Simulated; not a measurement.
Reactions of `[OH][GeH2][CH2][SiH](O)F`.

Computed with an electronic-structure code on PBE0-D4/def2-TZVP structures; ΔE is electronic, products minus reactants. CCSD(T)/CBS is the MP2 limit (def2-TZVPP, def2-QZVPP) plus CCSD(T) − MP2 in def2-TZVPP, frozen cores. Elements past krypton have def2 core potentials. For Ge, In, Se, Te outer-core shells are correlated without core-valence functions, which leaves a few kJ/mol of doubt a bond. Scalar relativity is left out up to krypton. One conformer a species, not always the lowest.

Problem. Order these by ΔE at CCSD(T)/CBS, lowest first. (Best estimate.)
A. `[OH][GeH2][CH2][SiH](O)F` + `C[O][In]([Cl])[Cl]` → `[OH][GeH2][CH2][SiH](O)Cl` + `C[O][In]([F])[Cl]`
B. `[OH][GeH2][CH2][SiH](O)F` + `N[SiH](O)Cl` → `[OH][GeH2][NH][SiH](O)Cl` + `C[SiH](O)F`
C. `[OH][GeH2][CH2][SiH](O)F` + `NCF` → `[OH][GeH2][NH]CF` + `C[SiH](O)F`
D. `[OH][GeH2][CH2][SiH](O)F` + `C[SeH]` → `C[Se][GeH2][OH]` + `C[SiH](O)F`
E. `[OH][GeH2][CH2][SiH](O)F` + `C[Te][SiH2]O` → `C[Te][SiH](O)F` + `O[SiH2][CH2][GeH2][OH]`

Solution. D (-47.4 kJ/mol), B (-16.2 kJ/mol), C (-0.5 kJ/mol), E (+13.0 kJ/mol), A (+114.6 kJ/mol).

Largest T1 diagnostic: 0.016, for `C[O][In]([F])[Cl]`.

Wall times of runs on species here: PBE0-D4/def2-TZVP vibrational analysis (7 runs), 32 s to 3.1 min each. They ran on 2 to 4 threads of Arm Neoverse V1 or Arm Neoverse V2 (where recorded). Some shared hosts; development build.
